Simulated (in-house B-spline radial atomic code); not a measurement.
Checks on a self-consistent run for Hs8+, [Rn] 5f14. Computed with a radial B-spline atomic code at the basis-set limit: Dirac-Hartree-Fock, average of configuration, Fermi nucleus of rms radius 5.96664 fm.

```csv
orbital,q,ε (Eh),<1/r>,<r²>,small-component weight
1s1/2,2,-6416.03185,169.803,0.000160045,0.18763
2s1/2,2,-1291.99818,44.8627,0.00228786,0.045849
2p1/2,2,-1253.69799,45.1514,0.00150223,0.046306
2p3/2,4,-928.89193,27.5088,0.00264977,0.035931
3s1/2,2,-349.06554,15.8722,0.0150131,0.016062
3p1/2,2,-331.12725,15.8457,0.0132161,0.016096
3p3/2,4,-252.66989,11.1673,0.0191659,0.013049
3d3/2,4,-225.22301,11.0463,0.0141251,0.012904
3d5/2,6,-211.28750,10.2931,0.0156516,0.012233
4s1/2,2,-102.20534,6.75972,0.0677574,0.0061553
4p1/2,2,-93.59949,6.66671,0.0661662,0.006071
4p3/2,4,-71.36702,5.10907,0.0899947,0.0049611
4d3/2,4,-58.01486,4.93132,0.0861925,0.0047154
4d5/2,6,-54.26797,4.66338,0.0931881,0.0044632
4f5/2,6,-36.73816,4.43372,0.0810033,0.004092
4f7/2,8,-35.66654,4.33399,0.0840946,0.0039874
5s1/2,2,-29.00971,3.07213,0.270143,0.0022103
5p1/2,2,-25.20412,2.96319,0.283469,0.0021033
5p3/2,4,-19.10734,2.37519,0.381645,0.0016718
5d3/2,4,-13.49711,2.16107,0.442419,0.0014311
5d5/2,6,-12.59353,2.05274,0.479309,0.0013348
5f5/2,6,-5.98937,1.66732,0.69971,0.00092469
5f7/2,8,-5.81578,1.62473,0.732764,0.00088655
6s1/2,2,-8.23564,1.35751,1.15895,0.00063488
6p1/2,2,-6.80516,1.26596,1.3123,0.00056809
6p3/2,4,-5.47183,1.02318,1.81414,0.00041242
```

Electron-electron repulsion V_ee = 14456.1806 hartree.

Question: What total energy follows from the eigenvalues?

Answer: The eigenvalues count the repulsion twice, so E = Σqε - V_ee = -28368.050 - 14456.181 = -42824.231 hartree; the run printed -42824.231.

Question: Does the Dirac virial theorem hold?

Answer: For a point nucleus E = -2c²Σq·w, with w the small-component weight. Here Σq·w = 1.1369 and c = 137.0360, so the ratio E/(-2c²Σq·w) is 1.002884; the finite nucleus accounts for the departure from 1.

Question: What diamagnetic shielding (Lamb formula) and susceptibility (Langevin formula) do the radii give?

Answer: σ = (α²/3)Σq<1/r> = 1074.86/(3·137.036²) = 19079 ppm, and χ = -0.79199×10⁻⁶·Σq<r²> = -25.76×10⁻⁶ cm³/mol with Σq<r²> = 32.531 bohr². Both are non-relativistic formulas without the paramagnetism of open shells; for so heavy an element the full relativistic shielding is larger by tens of per cent and can be twice as large.

Run time: the run behind this took 1.6 s of wall time on one thread (processor not recorded).
